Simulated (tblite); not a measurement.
Isomers of C4H11BO2. Level: GFN2-xTB in tblite, geometry and Hessian alike; calculated harmonic values, unscaled, isolated species. Errors from tens to a few hundred cm⁻¹ against measured bands are possible. Modes of hydrogen on boron can be 10 to 20 % off. One conformer each.

Electronic energies: GFN2-xTB at the same geometries; isomer energies are rough at this level and their order can be wrong.

```csv
SMILES,"electronic energy, lowest = 0 (kJ/mol)"
CCCCB(O)O,8.7
CCB(OC)OC,53.0
CB(O)OC(C)C,0.0
CC[C@H](C)B(O)O,5.5
O[BH2-][O+]1CCCC1,135.5
COBCCOC,172.3
CCOBOCC,5.6
CCCOB(C)O,9.1
```

**Question.** How do GFN2-xTB zero-point energies change the relative energies?

**Answer.** 
```tsv
SMILES	ZPE (kJ/mol)	of it from modes above 1550 cm⁻¹	electronic (kJ/mol)	with ZPE, lowest = 0 (kJ/mol)	lowest mode (cm⁻¹)	rings
CB(O)OC(C)C	398.3	202.9	0.0	0.0	27	0
CC[C@H](C)B(O)O	402.8	205.0	5.5	10.0	15	0
CCOBOCC	397.7	194.3	5.6	5.0	15	0
CCCCB(O)O	402.5	204.4	8.7	12.9	14i	0
CCCOB(C)O	399.6	201.1	9.1	10.4	9	0
CCB(OC)OC	397.0	196.2	53.0	51.8	12	0
O[BH2-][O+]1CCCC1	396.7	194.9	135.5	134.0	23	1
COBCCOC	392.2	190.6	172.3	166.3	58	0
```

The zero-point energies span 10.6 kJ/mol, from `COBCCOC` to `CC[C@H](C)B(O)O`. Slightly imaginary modes are left out of the zero-point energy: `CCCCB(O)O` 14.0i cm⁻¹. The lowest isomer stays, but the order above it changes.

Time and hardware: 7 of the runs behind this (GFN2-xTB harmonic vibrations; inputs of 18 atoms) needed 0.36 to 0.82 s of wall time each (median 0.47 s), on one thread of various Arm Neoverse processors. The hosts were shared with other jobs, which can slow a run.
